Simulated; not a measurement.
Program: an electronic-structure code.

Input file:

```yaml
crystal:
  periodic: [false, false, false]
  atoms:
    - { symbol: Si, position_ang: [-0.242376, 0.457184, -0.035214] }
    - { symbol: "N", position_ang: [0.023543, 0.034631, 1.60546] }
    - { symbol: H, position_ang: [-0.7599, -0.311558, 2.164159] }
    - { symbol: H, position_ang: [0.680508, 0.582066, 2.167378] }
    - { symbol: Cl, position_ang: [1.594345, 0.708551, -0.931734] }
    - { symbol: Cl, position_ang: [-1.314556, 2.205229, -0.342715] }
    - { symbol: Cl, position_ang: [-1.305399, -1.07311, -0.91223] }
    - { symbol: H, position_ang: [1.667359, -2.885872, 1.970203] }
    - { symbol: H, position_ang: [1.306478, -2.219321, 1.824893] }
basis:
  gaussian: { orbitals: def2-SVP }
hamiltonian:
  xc: pbe
  dispersion: d4
neb:
  order_check: false
  images: 9
  f_tol: 0.05
  max_iterations: 8
  max_displacement: 0.5
  optimiser: fire
  final_atoms:
    - { symbol: Si, position_ang: [0.56418828, -0.0911781, -0.05017765] }
    - { symbol: "N", position_ang: [-0.15579836, -0.57138965, 2.02221474] }
    - { symbol: H, position_ang: [-1.15952632, -0.35808689, 2.10939912] }
    - { symbol: H, position_ang: [0.34032933, -0.01582935, 2.73419291] }
    - { symbol: Cl, position_ang: [1.31489788, 0.33729635, -1.98350558] }
    - { symbol: Cl, position_ang: [-0.11869638, 1.83401908, 0.46267321] }
    - { symbol: Cl, position_ang: [-0.93391387, -1.47099016, -0.58643636] }
    - { symbol: H, position_ang: [1.83106334, -0.59620922, 0.55681794] }
    - { symbol: H, position_ang: [-0.03254191, -1.56983205, 2.24502167] }
  initial_path: idpp
  relax_end_points: true
```

Launched with:

```bash
$ dft run input.yaml --threads 2 --pin off --max-ram 3072MiB --backend cpu --events-out ev --progress --plain --runs-dir out
```

Problem. What happens when this is run?

Solution. The program refused the input.

```
Error: invalid value for `basis.gaussian`: such a run doesn't read neb.relax_end_points; remove what it names
```

The PBE-D4/def2-SVP path search behind this (9 atoms in its input) lasted 0.02 s of wall time on 2 threads of Intel Xeon Platinum 8488C (Sapphire Rapids). The host was shared with other jobs. The program was a development build.
